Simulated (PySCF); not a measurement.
Two species compared at the same levels of theory.

First species: Norbornene, C₇H₁₀.
SMILES with atom numbers: `[CH:1]1=[CH:2][C@H:3]2[CH2:4][CH2:5][C@@H:6]1[CH2:7]2` (hydrogens: H8 on C1; H9 on C2; H10 on C3; H11, H12 on C4; H13, H14 on C5; H15 on C6; H16, H17 on C7)

Second species: C7H10.
Cartesian coordinates in Å at the GFN2-xTB level; atoms count from 1:
```xyz
17
C7H10 angstrom
C      3.0775    0.7167    1.2013
C      2.4548    0.1000    0.3865
C      1.6788   -0.6496   -0.5807
C      0.2432   -0.8816   -0.0970
C     -0.5232    0.4364    0.0483
C     -1.9118    0.2029    0.5489
C     -3.0075    0.4778   -0.1331
H      3.6350    1.2571    1.9066
H      1.6653   -0.0992   -1.5263
H      2.1698   -1.6120   -0.7536
H      0.2661   -1.3968    0.8660
H     -0.2754   -1.5237   -0.8130
H     -0.5589    0.9479   -0.9161
H      0.0166    1.0743    0.7541
H     -1.9802   -0.2374    1.5358
H     -2.9657    0.9138   -1.1183
H     -3.9912    0.2856    0.2605
```

Levels: PBE0/pcSseg-1 for HOMO energy, LUMO energy and HOMO–LUMO gap. Geometries: GFN2-xTB. All species are isolated and taken at one optimised geometry, non-relativistic unless stated. Electronic properties by PySCF.

The conformers computed, where there is a choice (atom-mapped SMILES and torsion angles):
- `[CH:1]#[C:2][CH2:3][CH2:4][CH2:5][CH:6]=[CH2:7]`: C2–C3–C4–C5 64°, C3–C4–C5–C6 -179°, C4–C5–C6–C7 -116°

The conformers of `C1=C[C@H]2CC[C@@H]1C2` aren't listed.

Values for the first species:

* HOMO energy: -6.88 eV
* LUMO energy: 0.52 eV
* HOMO–LUMO gap: 7.40 eV

(1) Estimate the same properties for the second species, and the change in each.

Results:

(1) 
```tsv
property	first	second	second less first
HOMO energy	-6.88 eV	-7.34 eV	-0.46 eV
LUMO energy	0.52 eV	0.45 eV	-0.07 eV
HOMO–LUMO gap	7.40 eV	7.79 eV	+0.39 eV
```

Of two timed runs behind this (PBE0/pcSseg-1 NMR shielding; inputs of 17 atoms), the shorter took 20 s of wall time and the longer 42 s, on one thread of Intel Xeon at 2.7 GHz (where recorded). Some hosts were shared with other jobs.
